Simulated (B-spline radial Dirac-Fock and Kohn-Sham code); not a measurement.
**Dipole and non-dipole photoemission parameters of Lv 6s**

System: atomic livermorium, configuration [Rn] 5f14 6d10 7s2 7p4 (predicted ground configuration); threshold 198.6 eV (orbital energy of the model). Model: Dirac-Hartree-Slater photoionisation with a Latter tail; cross sections with all multipoles, angular parameters from the dipole term and its interference with E2. Program: a radial atomic solver.

For linearly polarised light dσ/dΩ = σ/(4π) [1 + β P₂(cos θ) + (δ + γ cos²θ) sin θ cos φ], with θ from the polarisation vector and φ the angle between the beam and the projection of the electron momentum on the plane normal to the polarisation.

```csv
hν (eV),σ (kb),β,γ
300,88.1,-0.431,0.038
459,35.2,-0.569,-0.059
485,31.5,-0.565,-0.058
600,20.9,-0.512,-0.019
1253.6,5.80,-0.063,0.387
1450,4.55,0.048,0.502
1510,4.26,0.078,0.533
1830,3.10,0.215,0.674
4910,?,?,?
5280,0.547,0.872,1.119
5414.7,0.525,0.884,1.117
6440,0.395,0.967,1.086
8047.8,0.273,1.066,1.001
8240,0.262,1.076,0.989
9251.7,0.216,1.122,0.919
13100,0.118,1.240,0.629
13600,0.110,1.252,0.593
```

Task: Give the values at 4910 eV.

Result: σ = 0.617 kb, β = 0.836, γ = 1.122.

Values without a named source are computed, but for edge energies of neutral atoms, which are taken from tables.
